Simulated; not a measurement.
One change: `FC1(Br)CC1` becomes `ClC1(Br)CC1`.

PBE0-D4/def2-TZVP geometries, multiplicity 1.

Scalar relativity is left out up to krypton. Spin–orbit coupling is left out; it splits and shifts lone-pair levels of the heavy atoms by tenths of an eV.

```
                                      property  `FC1(Br)CC1`
             LUMO energy (PBE/def2-TZVPP) / eV         -1.19
         HOMO–LUMO gap (B3LYP/def2-TZVPP) / eV          7.12
            HOMO energy (PBE0/def2-TZVPP) / eV         -7.80
size of the dipole moment (PBE/def2-TZVPP) / D          2.09
           HOMO–LUMO gap (PBE/def2-TZVPP) / eV          5.29
       HOMO–LUMO gap (ωB97M-V/def2-TZVPP) / eV         11.95
```

Problem. What does the change do to each property? (Estimate.)

Solution. Computed: 
```json
{"property": "LUMO energy (PBE/def2-TZVPP) / eV", "`ClC1(Br)CC1`": "-1.51", "shift": "-0.32"}
{"property": "HOMO–LUMO gap (B3LYP/def2-TZVPP) / eV", "`ClC1(Br)CC1`": "6.77", "shift": "-0.35"}
{"property": "HOMO energy (PBE0/def2-TZVPP) / eV", "`ClC1(Br)CC1`": "-7.75", "shift": "0.05"}
{"property": "size of the dipole moment (PBE/def2-TZVPP) / D", "`ClC1(Br)CC1`": "2.02", "shift": "-0.07"}
{"property": "HOMO–LUMO gap (PBE/def2-TZVPP) / eV", "`ClC1(Br)CC1`": "4.96", "shift": "-0.33"}
{"property": "HOMO–LUMO gap (ωB97M-V/def2-TZVPP) / eV", "`ClC1(Br)CC1`": "11.61", "shift": "-0.34"}
```

With PBE0 the HOMO rises by 0.05 eV and the LUMO falls by 0.32 eV, so the gap narrows by about 0.37 eV. PBE moves the HOMO by 0.01 eV and ωB97M-V by 0.07 eV. Dipoles are sizes alone; their direction can turn.

Positive LUMOs are unbound, so they and the gaps depend on the basis.

B3LYP here is the variant with VWN-RPA as its local correlation; programs differ in this.

Wall times of runs on species here (9 atoms): PBE0-D4/def2-TZVPP single point (2 runs), 1 to 3.8 s each; B97M-V/def2-TZVPP single point (2 runs), 2.5 to 10 s each; wB97M-V/def2-TZVPP single point (2 runs), 3.3 to 14 s each; PBE0-D4/def2-TZVP relaxation (2 runs), 8.5 to 27 s each; PBE0-D4/def2-TZVP vibrational analysis (2 runs), 48 s to 2.8 min each. They ran on 4 threads of AMD EPYC 9R45 or Arm Neoverse V1. The hosts were shared with other jobs. The program was a development build.
